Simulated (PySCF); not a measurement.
31P chemical shifts

PySCF calculation with GFN2-xTB structure and NMR shieldings at PBE0/pcSseg-1/GIAO; rapidly exchanging positions averaged, in vacuum, no relativistic terms, single conformer.

Shieldings were converted by a linear fit to measured shifts: 31P (scatter 18.1 ppm rms vs H3PO4, solution or neat liquid). A few per cent of atoms miss by over 2 rms, more outside the fitted compound classes.

Question: Give the 31P shifts of `C[C@@H]1CCN([SiH](P)P)C1`, `CC(C)(C)[P@H](=O)P`, `CC[C@H](C)p1[pH]p1[SiH3]`, `CC[P@@H](=O)CCP`.

Answer: 
```json
{"compound": "[CH3:1][C@@H:2]1[CH2:3][CH2:4][N:5]([SiH:6]([PH2:7])[PH2:8])[CH2:9]1", "environment": "P8: phosphorus bonded to Si, 2 H", "δ (ppm)": "-223.8"}
{"compound": "[CH3:1][C@@H:2]1[CH2:3][CH2:4][N:5]([SiH:6]([PH2:7])[PH2:8])[CH2:9]1", "environment": "P7: phosphorus bonded to Si, 2 H", "δ (ppm)": "-229.9"}
{"compound": "[CH3:1][C:2]([CH3:3])([CH3:4])[P@H:5](=[O:6])[PH2:7]", "environment": "P5: phosphorus bonded to C, O, P, H", "δ (ppm)": "27.4"}
{"compound": "[CH3:1][C:2]([CH3:3])([CH3:4])[P@H:5](=[O:6])[PH2:7]", "environment": "P7: phosphorus bonded to P, 2 H", "δ (ppm)": "-156.0"}
{"compound": "[CH3:1][CH2:2][C@H:3]([CH3:4])[p:5]1[pH:6][p:7]1[SiH3:8]", "environment": "P5: ring phosphorus", "δ (ppm)": "-134.4"}
{"compound": "[CH3:1][CH2:2][C@H:3]([CH3:4])[p:5]1[pH:6][p:7]1[SiH3:8]", "environment": "P6: ring phosphorus", "δ (ppm)": "-226.5"}
{"compound": "[CH3:1][CH2:2][C@H:3]([CH3:4])[p:5]1[pH:6][p:7]1[SiH3:8]", "environment": "P7: ring phosphorus", "δ (ppm)": "-272.2"}
{"compound": "[CH3:1][CH2:2][P@@H:3](=[O:4])[CH2:5][CH2:6][PH2:7]", "environment": "P3: phosphorus bonded to 2 C, O, H", "δ (ppm)": "3.6"}
{"compound": "[CH3:1][CH2:2][P@@H:3](=[O:4])[CH2:5][CH2:6][PH2:7]", "environment": "P7: phosphorus bonded to C, 2 H", "δ (ppm)": "-150.9"}
```

Question: Order these by 31P shift, lowest first.
A. [SiH3]N([SiH3])C#P
B. CN(C1CCC1)[SiH](P)P
C. CN1CCN(C)P1

Answer: B (-216.4 ppm, phosphorus bonded to Si, 2 H), A (-134.0 ppm, phosphorus bonded to C), C (71.8 ppm, phosphorus bonded to 2 N, H, in a 5-membered ring).

Time and hardware: 7 timed runs behind this (PBE0/pcSseg-1 NMR shielding; inputs of 11 to 24 atoms) needed 17 s to 2.1 min of wall time each (median 55 s), on one thread of various Arm Neoverse and Intel Xeon processors (where recorded). Some hosts were shared with other jobs, which can slow a run.
